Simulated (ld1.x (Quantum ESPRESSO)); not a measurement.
# Pseudopotential generation for francium (Fr): RRKJ, LDA (PZ), fully relativistic.

francium, norm-conserving RRKJ (Kleinman–Bylander form), made with ld1.x (Quantum ESPRESSO) 7.5 (LDA (PZ), fully relativistic). Core [Rn], reference 6d0 7s0.5 7p0.5. Waves: 7s (bound): rc 3.70 bohr; 7p (bound): rc 3.60 bohr; 6d (bound, empty): rc 4.20 bohr. Local part: the d channel. Core correction: none. rho0 = 0.001.

Open shells are filled in proportion to 2j + 1 (rel_dist='average').

All-electron outer shells of the reference configuration (LDA (PZ), scalar-relativistic, ld1.x):

```
shell  level (eV)  outermost node (bohr)  outermost maximum (bohr)
   6s      -29.47                   0.88                      1.58
   6p      -13.09                   1.01                      1.93
   7s       -2.75                   2.11                      4.41
   7p       -1.03                   2.78                      6.92
   6d       -0.75                   1.29                      3.89
```

Is a potential produced?

No. ld1.x (Quantum ESPRESSO) 7.5 stopped with "compute_chi: n is too large": the Bessel-function wave could not be built (negative determinant in compute_phi), and the routine for χ then failed on it.

The run behind this lasted 0.68 s of wall time on one thread (processor not recorded).
